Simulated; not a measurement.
The numbers below are computed, except where a source is named.
Species: Pr II. Configuration: [Kr] 4d10 4f4 5s2 5p5 6s1 (not the ground configuration).

Code: a radial shooting solver on a logarithmic mesh with Libxc functionals. Model: scalar-relativistic Kohn-Sham, PBEsol, spin-polarised, spherical densities, point nucleus; open shells are filled with parallel spins first (spin-orbit coupling, left out, can overturn this in heavy ions).

Energy parts (Ry):
| part | energy |
|---|---|
| total | -18466.0978 |
| kinetic | 19611.9467 |
| electron-nucleus | -44796.5076 |
| Hartree | 7143.3555 |
| exchange-correlation | -424.8925 |

Orbitals (lengths in bohr, moments of r in powers of bohr; <r^-3> diverges for s and p1/2):
orbital  occ.  eigenvalue (Ry)  <r^-3>      <r>      <r^2>
1s up       1        -3072.428       -  0.02410  0.0007899
1s down     1        -3072.423       -  0.02410  0.0007899
2s up       1        -494.4730       -   0.1031    0.01254
2s down     1        -494.4697       -   0.1031    0.01254
2p up       3        -442.5229    8479  0.09056    0.01001
2p down     3        -442.5185    8479  0.09056    0.01001
3s up       1        -106.7946       -   0.2725    0.08484
3s down     1        -106.7262       -   0.2724    0.08477
3p up       3        -90.34226    1711   0.2706    0.08486
3p down     3        -90.27371    1713   0.2704    0.08477
3d up       5        -67.23199   234.2   0.2476    0.07222
3d down     5        -67.17785   234.5   0.2474    0.07211
4s up       1        -21.43790       -   0.6237     0.4391
4s down     1        -21.24858       -   0.6233     0.4385
4p up       3        -16.07423   368.2   0.6613     0.4976
4p down     3        -15.88168   368.6   0.6607     0.4966
4d up       5         -8.41177   41.06   0.7315     0.6218
4d down     5         -8.21214   41.17   0.7304     0.6199
5s up       1         -3.33330       -    1.514      2.578
5s down     1         -3.13086       -    1.526      2.619
5p up       3         -2.05185   49.64    1.771      3.559
5p down     2         -1.87141   47.76    1.794      3.654
6s up       1         -0.63404       -    3.979      17.73
5d up       0         -0.59110   2.388    2.856      9.604
4f up       4         -0.47075   3.899    1.267      2.311
5d down     0         -0.46076   2.138    2.956      10.31
6p up       0         -0.40670   5.654    4.969      27.73
4f down     0         -0.27321   3.741    1.361      2.814

The highest occupied level is 4f up at -6.405 eV. The configuration is held as typed, so some empty levels lie below it. Summed over all electrons, <r^2> = 61.71 bohr^2, which gives a Langevin (diamagnetic) susceptibility term of -48.9 x 10^-6 cm^3/mol. Spin moment in Bohr magnetons: 6.

The calculation behind this took 0.3 s of wall time on one thread (processor not recorded).
